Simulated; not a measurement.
Cost and result up the ladder for trans-Mn(MeOH)2(tfac)2 (C12H16F6MnO6) (41 atoms). Total charge 0; sextet. Geometry: PBE-D4/def2-SVP.

| atom | x (Å) | y (Å) | z (Å) |
| --- | --- | --- | --- |
| C1 | -2.620 | 1.601 | -2.030 |
| C2 | 2.042 | -0.722 | 1.683 |
| C3 | 0.081 | -1.855 | -2.517 |
| C4 | 0.456 | -2.068 | -3.968 |
| C5 | 0.043 | -2.981 | -1.643 |
| C6 | -0.330 | -2.914 | -0.293 |
| C7 | -0.279 | -4.207 | 0.549 |
| C8 | -0.811 | 1.786 | 2.242 |
| C9 | -1.247 | 1.816 | 3.689 |
| C10 | 0.238 | 2.645 | 1.803 |
| C11 | 0.699 | 2.655 | 0.475 |
| C12 | 2.019 | 3.386 | 0.174 |
| F13 | 0.104 | -5.295 | -0.157 |
| F14 | -1.484 | -4.470 | 1.092 |
| F15 | 0.605 | -4.054 | 1.569 |
| F16 | 3.010 | 2.430 | 0.034 |
| F17 | 2.424 | 4.222 | 1.151 |
| F18 | 1.972 | 4.071 | -0.976 |
| Mn19 | -0.500 | 0.056 | -0.252 |
| O20 | -2.569 | 0.691 | -0.930 |
| O21 | 1.678 | -0.224 | 0.395 |
| O22 | -0.187 | -0.660 | -2.173 |
| O23 | -0.704 | -1.901 | 0.382 |
| O24 | -1.395 | 0.943 | 1.480 |
| O25 | 0.222 | 2.032 | -0.530 |
| H26 | -2.764 | 1.168 | -0.095 |
| H27 | -3.663 | 1.926 | -2.236 |
| H28 | -2.232 | 1.057 | -2.912 |
| H29 | -1.973 | 2.489 | -1.860 |
| H30 | 2.240 | 0.547 | 0.172 |
| H31 | 3.096 | -1.072 | 1.696 |
| H32 | 1.381 | -1.584 | 1.892 |
| H33 | 1.902 | 0.045 | 2.476 |
| H34 | 0.792 | -3.098 | -4.184 |
| H35 | 1.249 | -1.346 | -4.250 |
| H36 | -0.423 | -1.837 | -4.605 |
| H37 | 0.321 | -3.962 | -2.048 |
| H38 | -1.032 | 0.830 | 4.154 |
| H39 | -2.347 | 1.950 | 3.739 |
| H40 | -0.751 | 2.612 | 4.276 |
| H41 | 0.739 | 3.290 | 2.536 |

The program on 4 threads of AMD EPYC 7R13 on a shared host and a share (37 GiB) of an NVIDIA H100 80GB HBM3. Times are rough, and most runs start from the orbitals of an earlier one. PBE0-D4/def2-TZVP serves as the yardstick here, not as an exact answer. Differences are given only for rows in sets of like size (and for xTB, whose basis is part of the method), since another set adds its own error. Binding counts from free atoms at the same level (C triplet, F doublet, Mn sextet, O triplet, H doublet; other spins of the atoms weren't run), without zero-point energy or a counterpoise term.

Correlated methods freeze 29 core orbitals; core or outer-core shells of Mn are correlated, in sets that lack core-valence functions. The rows differ in basis, and correlated rows in double-zeta sets carry the largest basis error. Single mean-field runs in def2-SVP, def2-TZVP are fitted with def2-universal-jkfit. No other spin state of charge 0 was run. Another isomer (sextet) lies 0.06 eV lower at PBE0-D4/def2-TZVP; other spin states weren't run for this one.

Run but left out: HF/STO-3G (⟨S²⟩ 9.30, where a pure state has 8.75).

Correlated methods converge slowly with the basis, most of all in double-zeta sets.

```csv
level,functions,wall time,binding energy per atom (eV),difference from PBE0-D4/def2-TZVP (eV)
PBE-D4/def2-SVP,447,5.5 s,4.72,–
PBE0-D4/def2-SVP,447,6.5 s,4.56,–
MP2/def2-SVP,447,11 s,4.37,–
r2SCAN-D4/def2-TZVP,885,12 s,4.48,0.01
PBE-D4/def2-TZVP (with forces),885,14 s,4.62,0.15
PBE0-D4/def2-TZVP,885,19 s,4.46,0.00
```
